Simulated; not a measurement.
CH4N, SMILES `C[NH+]` (charge 1, multiplicity 3).

Cartesian coordinates (Å):
```xyz
6

C     -0.4190    -0.0362    -0.0167
N      0.9320    -0.1171    -0.1697
H     -0.7588     0.9958    -0.2399
H     -0.9241    -0.7305    -0.7124
H     -0.6944    -0.3143     1.0210
H      1.8642     0.2024     0.1176
```
Charge +1, spin multiplicity 3.

Q: Give the CASSCF energy and the corrected energy for the program with frozen-core fic-MRCISD+Q@CASSCF(2e,2o)/cc-pVTZ // B3LYP-D3(BJ)/def2-TZVP.

A: 
A triplet in (2e,2o) is a single configuration, so both natural occupations are 1 by construction and CASSCF equals ROHF. The CASSCF energy is -94.3075 Ha and the corrected energy comes out as -94.6647 Ha. The weight of the reference comes out as 0.908.
